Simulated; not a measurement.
Neutral curium, configuration [Rn] 5f9 6d1 (not the ground configuration). Calculated with a radial shooting solver on a logarithmic mesh with Libxc functionals: scalar-relativistic Kohn-Sham, PBE, spin-unpolarised, spherical densities, finite nucleus; Fermi nuclear charge, rms radius 5.8153 fm.

Normalised radial functions P(r) = r R(r), r in bohr:

r,6s,6d,5f
0.002839,0.1265,0.0001,0.0000
0.003359,0.1326,0.0001,0.0000
0.004005,0.1368,0.0002,0.0000
0.004738,0.1378,0.0003,0.0000
0.005604,0.1350,0.0004,0.0000
0.00663,0.1271,0.0007,0.0000
0.007842,0.1130,0.0010,0.0001
0.009277,0.0915,0.0015,0.0001
0.01097,0.0618,0.0023,0.0002
0.01298,0.0239,0.0035,0.0004
0.01548,-0.0239,0.0053,0.0007
0.01831,-0.0745,0.0079,0.0013
0.02166,-0.1254,0.0114,0.0024
0.02562,-0.1699,0.0163,0.0042
0.03031,-0.1988,0.0227,0.0072
0.03586,-0.2022,0.0309,0.0124
0.04242,-0.1711,0.0406,0.0208
0.05018,-0.1010,0.0512,0.0340
0.05983,0.0088,0.0619,0.0556
0.07078,0.1302,0.0694,0.0861
0.08372,0.2358,0.0710,0.1288
0.09904,0.2864,0.0634,0.1850
0.1172,0.2477,0.0439,0.2535
0.1386,0.1095,0.0122,0.3290
0.1639,-0.0970,-0.0279,0.4001
0.1939,-0.2976,-0.0676,0.4497
0.2313,-0.3972,-0.0954,0.4561
0.2736,-0.3131,-0.0958,0.3982
0.3236,-0.0571,-0.0642,0.2664
0.3828,0.2744,-0.0043,0.0647
0.4528,0.5249,0.0679,-0.1854
0.5357,0.5533,0.1289,-0.4471
0.6337,0.3109,0.1552,-0.6767
0.7496,-0.1253,0.1329,-0.8358
0.8939,-0.6107,0.0595,-0.9062
1.057,-0.9331,-0.0421,-0.8867
1.251,-1.0353,-0.1527,-0.8047
1.48,-0.9345,-0.2531,-0.6876
1.75,-0.7128,-0.3308,-0.5595
2.07,-0.4653,-0.3814,-0.4378
2.449,-0.2600,-0.4065,-0.3325
2.897,-0.1234,-0.4114,-0.2473
3.455,-0.0467,-0.4015,-0.1791
4.087,-0.0150,-0.3824,-0.1309
4.835,-0.0038,-0.3571,-0.0958
5.719,-0.0007,-0.3269,-0.0705
6.765,-0.0001,-0.2910,-0.0520
8.003,0.0000,-0.2487,-0.0382
9.467,0.0000,-0.2014,-0.0276
11.2,0.0000,-0.1528,-0.0195
13.35,0.0000,-0.1055,-0.0130
15.8,0.0000,-0.0672,-0.0084
18.69,0.0000,-0.0380,-0.0050
22.1,0.0000,-0.0186,-0.0027

6s: eigenvalue -49.713 eV, 5 radial nodes at r = 0.0142, 0.0591, 0.152, 0.333, 0.717 bohr, <r> = 1.37 bohr, 90 % of the charge inside 1.95 bohr. 6d: eigenvalue -0.614 eV, 3 radial nodes at r = 0.146, 0.387, 0.990 bohr, <r> = 5.52 bohr, 90 % of the charge inside 9.98 bohr. 5f: eigenvalue -0.295 eV, 1 radial node at r = 0.401 bohr, <r> = 1.46 bohr, 90 % of the charge inside 2.47 bohr.

Run time: the calculation behind this took 1.8 s (wall time) on one thread (processor not recorded).
